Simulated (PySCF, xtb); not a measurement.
C₃H₁₀O₂Si, SMILES [Si@@H](O)(C)OCC.

GFN2-xTB (xtb) at its own geometry gives an orbital gap of 7.17 eV and a dipole moment of 1.85 D.

Geometry optimised at PBE0-D3(BJ)/def2-SVP. The structure was generated by enumeration; whether it is a known compound was not checked. Other conformers were not sampled.

Problem. What does r2SCAN/def2-TZVP (PySCF) give? (Estimate from the structure and the level; the computed values follow.)

Solution. gap 7.33 eV (levels -6.67 and 0.66 eV), dipole 1.30 D.
